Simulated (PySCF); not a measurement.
Predicted microwave data (PBE0-D3(BJ)/def2-SVP geometry optimisation, gas phase (PySCF)) for one isomer of C8H8O:

* Rotational constants: A = 5050, B = 988.7, C = 827.4 MHz
* Dipole components: |μa| = 0.56 D, |μb| = 1.34 D, |μc| = 0.02 D
* Inertial defect: -0.39 u·Å²
* κ: -0.92

Problem. Which structure is it? (One computed conformer of each.)
A. `Cc1cccccc1=O`
B. `[O:1]=[CH:2][CH2:3][c:4]1[cH:5][cH:6][cH:7][cH:8][cH:9]1` with O1–C2–C3–C4 -125°, C2–C3–C4–C5 -99°
C. `CC1=CC=CC(=O)C=C1`
D. `[CH2:1]=[CH:2][c:3]1[cH:4][cH:5][c:6]([OH:7])[cH:8][cH:9]1` with C1–C2–C3–C4 173°, C5–C6–O7–H 180°

Solution. D. It is C=Cc1ccc(O)cc1, a near-prolate asymmetric top. The candidates at the same level (rigid rotor, commonest isotopes):

| SMILES | A (MHz) | B (MHz) | C (MHz) | μa (D) | μb (D) | μc (D) | Δ (u·Å²) | point group | rotor |
| --- | --- | --- | --- | --- | --- | --- | --- | --- | --- |
| Cc1cccc(=O)cc1 | 3420 | 1237 | 913.7 | 4.75 | 0.76 | 0.00 | -3.15 | Cs | asymmetric top |
| C=Cc1ccc(O)cc1 | 5050 | 988.7 | 827.4 | 0.56 | 1.34 | 0.02 | -0.39 | near Cs | near-prolate asymmetric top |
| O=CCc1ccccc1 | 4092 | 980.6 | 857.4 | 2.24 | 1.31 | 0.35 | -49.44 | C1 | near-prolate asymmetric top |
| Cc1cccccc1=O | 2657 | 1617 | 1012 | 3.04 | 2.13 | 0.09 | -3.23 | near Cs | asymmetric top |

`Cc1cccccc1=O` has B 63 % too high; `Cc1cccc(=O)cc1` has A 32 % too low; `O=CCc1ccccc1` has A 19 % too low. No structure here is proved a minimum.

Run times: 4 timed runs behind this (PBE0-D3(BJ)/def2-SVP geometry optimisation; inputs of 17 atoms) needed 53 s to 2.5 min of wall time each, on one thread of AMD EPYC 7R43 or Intel Xeon 6975P-C (where recorded). Some hosts were shared with other jobs.
